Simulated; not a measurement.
Results of a calculation; reference values are marked as such.
Neutral bohrium, 107 electrons, occupied as [Rn] 5f14 6d6 7p1 (not the ground configuration).

Level of theory: scalar-relativistic Kohn-Sham, PBEsol, spin-unpolarised, spherical densities, finite nucleus; Fermi nuclear charge, rms radius 5.97 fm (estimated from 0.836 A^(1/3) + 0.57 fm) (a radial shooting solver on a logarithmic mesh with Libxc functionals).

Energy parts (hartree):
| part | energy |
|---|---|
| total | -41470.1727 |
| kinetic | 52881.7811 |
| electron-nucleus | -108735.1391 |
| Hartree | 14999.1666 |
| exchange-correlation | -615.9814 |

Orbitals (lengths in bohr, moments of r in powers of bohr; r(90%) holds 90 % of the orbital's charge):
1s: occ. 2; eigenvalue (hartree) -6240.489; <r^2> 0.0001650; r(90%) 0.0202; <r> 0.01069
2s: occ. 2; eigenvalue (hartree) -1242.392; <r^2> 0.002414; r(90%) 0.0707; <r> 0.04484
2p: occ. 6; eigenvalue (hartree) -963.1339; <r^2> 0.002397; r(90%) 0.0725; <r> 0.04412
3s: occ. 2; eigenvalue (hartree) -328.4567; <r^2> 0.01560; r(90%) 0.172; <r> 0.1165
3p: occ. 6; eigenvalue (hartree) -253.3873; <r^2> 0.01808; r(90%) 0.187; <r> 0.1247
3d: occ. 10; eigenvalue (hartree) -203.1817; <r^2> 0.01533; r(90%) 0.177; <r> 0.1146
4s: occ. 2; eigenvalue (hartree) -91.13774; <r^2> 0.06999; r(90%) 0.356; <r> 0.2490
4p: occ. 6; eigenvalue (hartree) -66.79036; <r^2> 0.08635; r(90%) 0.397; <r> 0.2758
4d: occ. 10; eigenvalue (hartree) -47.66598; <r^2> 0.09310; r(90%) 0.419; <r> 0.2847
4f: occ. 14; eigenvalue (hartree) -29.22538; <r^2> 0.08548; r(90%) 0.415; <r> 0.2720
5s: occ. 2; eigenvalue (hartree) -22.36472; <r^2> 0.2756; r(90%) 0.698; <r> 0.4965
5p: occ. 6; eigenvalue (hartree) -14.37303; <r^2> 0.3640; r(90%) 0.807; <r> 0.5695
5d: occ. 10; eigenvalue (hartree) -7.57913; <r^2> 0.4775; r(90%) 0.938; <r> 0.6490
5f: occ. 14; eigenvalue (hartree) -1.35761; <r^2> 0.8163; r(90%) 1.28; <r> 0.8311
6s: occ. 2; eigenvalue (hartree) -3.61303; <r^2> 1.237; r(90%) 1.49; <r> 1.053
6p: occ. 6; eigenvalue (hartree) -1.64196; <r^2> 2.000; r(90%) 1.92; <r> 1.334
6d: occ. 6; eigenvalue (hartree) -0.20294; <r^2> 5.776; r(90%) 3.45; <r> 2.200
7p: occ. 1; eigenvalue (hartree) -0.07204; <r^2> 26.02; r(90%) 7.24; <r> 4.727

The highest occupied level is 7p at -1.960 eV. The density falls to 0.001 e/bohr^3 at r = 4.98 bohr. The electron density at the nucleus is 2.563e+07 e/bohr^3 (large components only).

Timing: the run behind this took 0.11 s (wall time) on one thread (processor not recorded).
